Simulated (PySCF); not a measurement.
# Telling isomers of C$_{6}$H$_{12}$O apart by NMR

[PySCF: σ from GIAO-PBE0/pcSseg-1; GFN2-xTB geometry; non-relativistic Hamiltonian; gas phase; equivalent nuclei averaged; one conformer]

Chemical shifts δ = σref − σ; 1H and 13C against TMS, all at this level. Where no couplings were computed, multiplicities follow the n + 1 count of equivalent neighbours, and m marks all less simple cases (inequivalent or close neighbours, rings, F or P nearby). Shifts are as computed. Against solution values, carbons near 30 ppm lie about +3 ppm off and those near 130 ppm about +5 ppm. Of 1211 compounds with measured shifts, 218 miss one by over three times the rms of a fit or turn the order of signals round; such compounds aren't used in these exercises. OH and NH positions are gas-phase values without hydrogen bonding to other molecules.

(1) Tabulate the signals of `C/C=C(\C)COC`, `OC1CCCCC1`, `CO/C=C\C(C)C` and their relative energies.

(2) What is the quickest way to tell C/C=C(\C)COC from OC1CCCCC1?

(3) What is the quickest way to tell OC1CCCCC1 from CO/C=C\C(C)C?

(4) What is the quickest way to tell C/C=C(\C)COC from CO/C=C\C(C)C?

Results:

(1) 
```json
{"SMILES": "C/C=C(\\C)COC", "carbon types": "1×C 1×CH 1×CH2 3×CH3", "δC": "140.3, 133.0, 82.2, 57.2, 16.8, 14.1", "δH": "5.73 (q, 1H), 3.91 (s, 2H), 3.24 (s, 3H), 1.83 (d, 3H), 1.83 (s, 3H)", "E rel. (kcal/mol)": "30.4"}
{"SMILES": "OC1CCCCC1", "carbon types": "1×CH 5×CH2", "δC": "75.1, 41.9, 29.9, 29.4", "δH": "3.36 (m, 1H), 2.19 (m, 2H), 1.82 (m, 2H), 1.65 (m, 1H), 1.27 (m, 2H), 1.00 (m, 1H), 0.79 (m, 2H), -0.12 (br s, 1H)", "E rel. (kcal/mol)": "0.0"}
{"SMILES": "CO/C=C\\C(C)C", "carbon types": "3×CH 3×CH3", "δC": "151.3, 122.3, 60.3, 27.7, 25.8", "δH": "5.96 (d, 1H), 4.46 (m, 1H), 3.74 (s, 3H), 2.93 (m, 1H), 0.97 (d, 6H)", "E rel. (kcal/mol)": "29.4"}
```

Energies are electronic energies at PBE0/pcSseg-1 on these geometries, without zero-point or thermal terms, each for the one conformer computed, which needn't be the lowest.

(2) Count the carbon signals: 6 against 4. The first has a fully substituted alkene carbon (C) at 140.3 ppm, the second an sp3 CH bonded to O at 75.1 ppm. In the proton spectra the most deshielded non-exchanging signals are 5.73 (q, 1H) and 3.36 (m, 1H).

(3) Count the carbon signals: 4 against 5. The first has an sp3 CH2 in a ring at 41.9 ppm, the second an alkene carbon bearing oxygen (CH) at 151.3 ppm. Their most deshielded carbons lie at 75.1 and 151.3 ppm. In the proton spectra the most deshielded non-exchanging signals are 3.36 (m, 1H) and 5.96 (d, 1H).

(4) Count the carbon signals: 6 against 5. The first has a fully substituted alkene carbon (C) at 140.3 ppm, the second an allylic sp3 CH at 27.7 ppm. Their most deshielded carbons lie at 140.3 and 151.3 ppm.

Cost: 3 timed runs behind this (PBE0/pcSseg-1 NMR shielding; inputs of 19 atoms) took 23 to 27 s of wall time each, on one thread (processor not recorded).
